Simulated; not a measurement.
## Nudged elastic band run: AlBrF₂H₂

The input (input.yaml):

```yaml
crystal:
  periodic: [false, false, false]
  atoms:
    - { symbol: Al, position_ang: [-0.022262, 0.050617, 0.025854] }
    - { symbol: F, position_ang: [0.003733, 0.408177, 1.666187] }
    - { symbol: F, position_ang: [1.443069, 0.135691, -0.758118] }
    - { symbol: H, position_ang: [-1.362453, 0.096428, -0.775341] }
    - { symbol: Br, position_ang: [0.067338, -2.618538, 0.948556] }
    - { symbol: H, position_ang: [0.148775, -1.829775, 2.146763] }
basis:
  gaussian: { orbitals: def2-SVP }
hamiltonian:
  xc: b3lyp
neb:
  order_check: false
  images: 6
  f_tol: 0.05
  max_iterations: 60
  climbing: false
  final_atoms:
    - { symbol: Al, position_ang: [-0.02476858, -0.44347054, -0.1015926] }
    - { symbol: F, position_ang: [0.05053215, -0.02386995, 1.85543521] }
    - { symbol: F, position_ang: [1.44284099, 0.16995242, -0.59817539] }
    - { symbol: H, position_ang: [-1.36571201, 0.15477245, -0.63301284] }
    - { symbol: Br, position_ang: [0.0492556, -2.6702735, 0.59974595] }
    - { symbol: H, position_ang: [0.12605185, -0.9445109, 2.13150067] }
  initial_path:
    images:
      - { positions_ang: [[-0.022262, 0.050617, 0.025854], [0.003733, 0.408177, 1.666187], [1.443069, 0.135691, -0.758118], [-1.362453, 0.096428, -0.775341], [0.067338, -2.618538, 0.948556], [0.148775, -1.829775, 2.146763]] }
      - { positions_ang: [[-0.01667257, 0.03864816, 0.021463], [0.00378166, 0.28450091, 1.77590533], [1.44735125, 0.10402241, -0.78125469], [-1.36067066, 0.07441839, -0.77240565], [0.08159553, -2.60582603, 0.91251271], [0.12281479, -1.65316385, 2.0976803]] }
      - { positions_ang: [[-0.01108314, 0.02667932, 0.01707201], [0.00383033, 0.16082482, 1.88562365], [1.45163351, 0.07235382, -0.80439139], [-1.35888832, 0.05240878, -0.76947031], [0.09585305, -2.59311405, 0.87646943], [0.09685457, -1.4765527, 2.04859761]] }
      - { positions_ang: [[-0.00549371, 0.01471048, 0.01268101], [0.00387899, 0.03714873, 1.99534198], [1.45591576, 0.04068523, -0.82752808], [-1.35710598, 0.03039917, -0.76653496], [0.11011058, -2.58040208, 0.84042614], [0.07089436, -1.29994154, 1.99951491]] }
      - { positions_ang: [[-0.0058518, -0.05587345, -0.00552564], [0.01056458, -0.02457226, 2.02237743], [1.45588319, 0.04557972, -0.80467914], [-1.35757155, 0.0387341, -0.74620236], [0.10752738, -2.58779286, 0.79059613], [0.06764819, -1.17347524, 1.99733458]] }
      - { positions_ang: [[-0.01215739, -0.18507248, -0.03754796], [0.02388711, -0.02433816, 1.96673003], [1.45153579, 0.08703729, -0.73584455], [-1.36028504, 0.07741355, -0.70847252], [0.08810345, -2.61528641, 0.7269794], [0.08711608, -1.09715379, 2.04205661]] }
      - { positions_ang: [[-0.01846298, -0.31427151, -0.06957028], [0.03720963, -0.02410405, 1.91108262], [1.44718839, 0.12849486, -0.66700997], [-1.36299852, 0.116093, -0.67074268], [0.06867953, -2.64277995, 0.66336267], [0.10658396, -1.02083234, 2.08677864]] }
      - { positions_ang: [[-0.02476858, -0.44347054, -0.1015926], [0.05053215, -0.02386995, 1.85543521], [1.44284099, 0.16995242, -0.59817539], [-1.36571201, 0.15477245, -0.63301284], [0.0492556, -2.6702735, 0.59974595], [0.12605185, -0.9445109, 2.13150067]] }
```

Run as:

```bash
$ dft run input.yaml --threads 2 --pin off --max-ram 3072MiB --backend cpu --events-out ev --progress --plain --runs-dir out
```

Output, in part (warnings, iteration lines, the closing report on the highest movable image, with atoms numbered from 0):

```
NEB end point (image 0): max|allowed force component| = 4.753e-3 eV/Å (the criterion of neb.relax_end_points is 1.000e-2)
NEB end point (image 7): max|allowed force component| = 2.285e-2 eV/Å (the criterion of neb.relax_end_points is 1.000e-2)
NEB iter   1: max|band force component| = 2.141e0 eV/Å  barrier→ = 0.8182 eV  barrier← = 0.8950 eV  Δτ_max = 0.2000 Å  (195 SCF iters)
NEB iter   2: max|band force component| = 1.713e0 eV/Å  barrier→ = 0.2681 eV  barrier← = 0.3449 eV  Δτ_max = 0.2000 Å  (186 SCF iters)
NEB iter   3: max|band force component| = 2.049e0 eV/Å  barrier→ = 0.3869 eV  barrier← = 0.4637 eV  Δτ_max = 0.0989 Å  (173 SCF iters)
NEB iter   4: max|band force component| = 4.935e-1 eV/Å  barrier→ = 0.1868 eV  barrier← = 0.2637 eV  Δτ_max = 0.0491 Å  (163 SCF iters)
NEB iter   5: max|band force component| = 2.421e-1 eV/Å  barrier→ = 0.1591 eV  barrier← = 0.2360 eV  Δτ_max = 0.0245 Å  (163 SCF iters)
NEB iter   6: max|band force component| = 1.284e-1 eV/Å  barrier→ = 0.1541 eV  barrier← = 0.2309 eV  Δτ_max = 0.0171 Å  (165 SCF iters)
NEB iter   7: max|band force component| = 4.640e-2 eV/Å  barrier→ = 0.1517 eV  barrier← = 0.2286 eV  Δτ_max = 0.0000 Å  (292 SCF iters)
Total energy: -82100.01041113 eV, -3017.1197332233 hartree
Atom 0 at    -0.015495    -0.210389     0.013422 Å, force     0.001175    -0.053685    -0.035576 eV/Å
Atom 1 at     0.042427     0.030240     1.787798 Å, force     0.003508     0.017495     0.026717 eV/Å
Atom 2 at     1.455727     0.149651    -0.671306 Å, force    -0.003959     0.010544     0.008023 eV/Å
Atom 3 at    -1.373926     0.112508    -0.678899 Å, force    -0.000199     0.011338     0.002574 eV/Å
Atom 4 at     0.077027    -2.590786     0.937185 Å, force    -0.001691     0.032430    -0.000306 eV/Å
Atom 5 at     0.092440    -1.248625     1.865700 Å, force     0.001166    -0.018122    -0.001432 eV/Å
Dipole moment:    -0.233555    -0.147638     0.178277 e Å
```

It converged. No image climbed, so the highest image needn't sit at the top of the path. The orbitals stay closed-shell, which can raise the energy where a bond breaks towards radicals; this wasn't checked here.

Final band (atoms are numbered from 1 in the order of the input):

```csv
image,path coordinate (Å),energy (eV),Br5–H6 (Å),F2–H6 (Å)
0,0.00,0.000,1.44,2.29
1,0.21,0.007,1.44,2.04
2,0.42,0.033,1.46,1.79
3,0.64,0.094,1.51,1.53
4,0.85,0.152,1.63,1.28
5,1.06,0.058,1.83,1.08
6,1.27,-0.050,2.06,0.99
7,1.48,-0.077,2.31,0.96
```

The run took 60 s on 2 threads of Intel(R) Xeon(R) Platinum 8488C (Sapphire Rapids), with other jobs on the host, peak memory 0.21 GiB.
